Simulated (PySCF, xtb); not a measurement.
C2H4ClFSi2, SMILES [SiH2](Cl)C#C[SiH2]F.

GFN2-xTB run with xtb 6.7.1 at its own geometry gives an orbital gap of 4.58 eV and a dipole moment of 0.29 D.

The structure is a stationary point at PBE0-D3(BJ)/def2-SVP. This is a generated structure with no PubChem entry under its InChIKey; it may be hypothetical.

Problem. What does PySCF with HF/def2-TZVP give? (Estimate from the structure and the level; the computed values follow.)

Solution. gap 13.00 eV (levels -11.26 and 1.74 eV), dipole 0.24 D.
